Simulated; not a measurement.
Saddle point of C2H8BN, closed shell (C₂H₈BN ([CH3][BH][NH][CH3]) → CH₄BN ([BH][N][CH3]) + CH₄; bonds formed: C2–H5; bonds broken: B1–C2, N3–H5), PBE0-D4/def2-TZVP structure:

```
12
angstrom
B -0.4819 -0.4924 0.2020
C 0.9300 -1.5306 0.6708
N -0.0172 0.6599 -0.2825
C -0.6903 1.8158 -0.7885
H 0.9080 -0.3441 0.1632
H -1.4913 -1.0908 0.4401
H 0.7268 -2.4089 0.0604
H 0.6973 -1.6991 1.7208
H 2.0135 -1.3464 0.6113
H -0.4187 2.7044 -0.2088
H -0.3919 2.0127 -1.8235
H -1.7844 1.7195 -0.7653
```

Energies are electronic, without zero-point energy. Barriers and step energies count from the start structure reached by relaxing down the imaginary mode; all methods use the PBE0-D4 structures, on which another method's saddle can fall below an end. Program: an electronic-structure code. Basis: def2-TZVPP, with def2-QZVPP for the basis limit. Cores are frozen in the correlated methods. B3LYP uses VWN-RPA correlation. Extrapolation: Hartree–Fock as exp(−7.88 √X), correlation as X^−2.97.

| method | barrier (kcal/mol) | step energy (kcal/mol) |
| --- | --- | --- |
| SPW92 | 69.93 | 36.41 |
| PBE-D4 | 72.54 | 29.19 |
| BLYP-D4 | 75.63 | 23.91 |
| r2SCAN-D4 | 76.72 | 30.28 |
| B97M-V | 80.40 | 29.61 |
| PBE0-D4 | 78.12 | 32.41 |
| B3LYP-D4 | ? | 27.10 |
| r2SCAN0-D4 | ? | 32.66 |
| BHLYP-D4 | 86.56 | 30.54 |
| CAM-B3LYP-D4 | 82.10 | 29.27 |
| wB97X-V | 82.02 | 31.51 |
| wB97M-V | 80.43 | 29.87 |
| B2PLYP | 80.22 | 26.45 |
| PBE-QIDH | 80.96 | 32.45 |
| RPA on PBE | ? | 27.75 |
| HF | 96.44 | 28.65 |
| MP2 | 78.68 | 27.29 |
| CCSD | 84.24 | 29.13 |
| CCSD(T) | 81.18 | 28.44 |

(1) Fill in the withheld barriers. (To be estimated.)

T1 diagnostic: at most 0.013. The end structure is not quite a true minimum (one mode of 26i cm⁻¹).

Answers

(1) Computed: B3LYP-D4 79.95; RPA on PBE 80.83; r2SCAN0-D4 80.42 kcal/mol. Each is the energy of the saddle less that of the start structure, by the same method.

For comparison, the barrier by CCSD(T) at an estimated basis limit (MP2 extrapolated from triple and quadruple zeta, plus CCSD(T) − MP2 in triple zeta) is 80.77 kcal/mol.

Labels in which every atom is bracketed show which atoms are joined, not bond orders.

For scale, one of the runs: CCSD(T)/def2-TZVPP, 236 basis functions, launched by `dft run in.yaml --threads 4 --pin off --events-out ev --progress --plain --max-ram 9574MiB`. Hardware: 4 CPU threads of an Intel Xeon 6975P-C, shared host. Wall time 28 s; peak host memory 4.8 GiB.
